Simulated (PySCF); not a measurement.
Someone meant to run HF/6-31G (PySCF) on C2H3ClGeO2 (SMILES O=[C]1O[CH2][Ge@H]1[Cl]), singlet, at the geometry of the source list.

PySCF was given this input:
```python
from pyscf import gto, scf

mol = gto.Mole()
mol.atom = '''
O 
C  1 1.259489
O  2 1.387474 1 137.913963
C  3 1.413751 2 93.971926 1 -136.372066
Ge 9 1.901013 1 134.047427 3 179.999541
Cl 5 2.129296 2 114.967808 1 -103.227929
H  4 1.095478 3 117.111076 2 70.238829
H  4 1.119316 7 112.279388 3 -131.442486
H  5 1.539558 2 116.249972 1 40.588048
'''
mol.basis = '6-31g'
mol.verbose = 4
mol.build()

mf = scf.RHF(mol)
mf.kernel()
```

Output, abridged:

```
Traceback (most recent call last):
  File "input.py", line 17, in <module>
  File "site-packages/pyscf/gto/mole.py", line 2558, in build
  File "site-packages/pyscf/gto/mole.py", line 392, in format_atom
  File "site-packages/pyscf/gto/mole.py", line 4069, in from_zmatrix
IndexError: list index out of range
```

**Question.** Diagnose this run.

**Answer.** Row 5 of the Z-matrix refers to an atom that comes later. The program stops before any SCF cycle: `IndexError: list index out of range`. Mend: refer to earlier atoms only.
```diff
 C  3 1.413751 2 93.971926 1 -136.372066
-Ge 9 1.901013 1 134.047427 3 179.999541
+Ge 2 1.901013 1 134.047427 3 179.999541
 Cl 5 2.129296 2 114.967808 1 -103.227929
```
The mended run converges to -2761.50480 Eh.
